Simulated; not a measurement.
Gas-phase electronic energies from the program, PBE0-D4/def2-TZVP geometries. CCSD(T)/CBS is the MP2 limit (def2-TZVPP, def2-QZVPP) plus CCSD(T) − MP2 in def2-TZVPP, frozen cores. This one scheme is used for every species. DFT in def2-TZVPP. B3LYP here is the variant with VWN-RPA as its local correlation; programs differ in this. One conformer a species, not always the lowest.

Reaction (ligand exchange at the Al–N bond): `C=[N][AlH][SH]` + `NC[SiH3]` → `[SiH3]C[NH][AlH][SH]` + `C=N`

| level | ΔE (kcal/mol) | difference from CCSD(T)/CBS |
| --- | --- | --- |
| PBE-D4 | -4.1 | 0.9 |
| r2SCAN-D4 | -3.5 | 1.5 |
| PBE0-D4 | -3.9 | 1.1 |
| B3LYP-D4 | -3.9 | 1.1 |
| ωB97X-V | -4.1 | 0.9 |
| ωB97M-V | -4.1 | 0.9 |
| B2PLYP | -3.4 | 1.6 |
| PBE | -3.1 | 1.9 |
| r2SCAN | -3.2 | 1.8 |
| PBE0 | -3.0 | 2.0 |
| B3LYP | -2.4 | 2.6 |
| HF/def2-TZVPP | -1.8 | 3.2 |
| MP2/def2-TZVPP | -4.9 | 0.1 |
| SCS-MP2/def2-TZVPP | -4.7 | 0.3 |
| CCSD/def2-TZVPP | -4.8 | 0.2 |
| CCSD(T)/def2-TZVPP | -5.3 | -0.3 |
| HF/def2-QZVPP | -1.8 | 3.2 |
| MP2/def2-QZVPP | -4.7 | 0.3 |
| SCS-MP2/def2-QZVPP | -4.5 | 0.5 |
| HF/CBS(def2) | -1.8 | 3.2 |
| MP2/CBS(def2) | -4.6 | 0.4 |
| CCSD/CBS(def2) | -4.5 | 0.5 |
| CCSD(T)/CBS | -5.0 | 0 |

Largest T1 diagnostic among the species: 0.013.

The D4 term adds −1.5 kcal/mol with B3LYP and −0.9 kcal/mol with PBE0; it sums over pairs of atoms, weighted by their polarisabilities, and B3LYP, whose exchange is more repulsive, gets the larger term. In def2-TZVPP, CCSD(T) changes the Hartree–Fock value by −3.5 kcal/mol (the triples alone add −0.5 kcal/mol) and MP2 changes it by −3.1 kcal/mol.

CCSD(T)/CBS has its own doubt, a few kJ/mol and more with outer-core shells, so smaller differences from it don't rank the levels.

Wall-clock times of runs on species here (5 to 13 atoms): PBE-D4/def2-TZVPP single point (4 runs), 1.2 to 3.7 s each on 2 to 4 threads; wB97X-V/def2-TZVPP single point (4 runs), 3 to 12 s each on 2 to 4 threads; MP2/def2-QZVPP single point (3 runs), 14 to 37 s each on 2 to 4 threads; PBE0-D4/def2-TZVP vibrational analysis (3 runs), 11 to 87 s each on 2 threads. They ran on various AMD EPYC and Arm Neoverse processors (where recorded). Some hosts were shared, so the times are rough. The program was a development build.
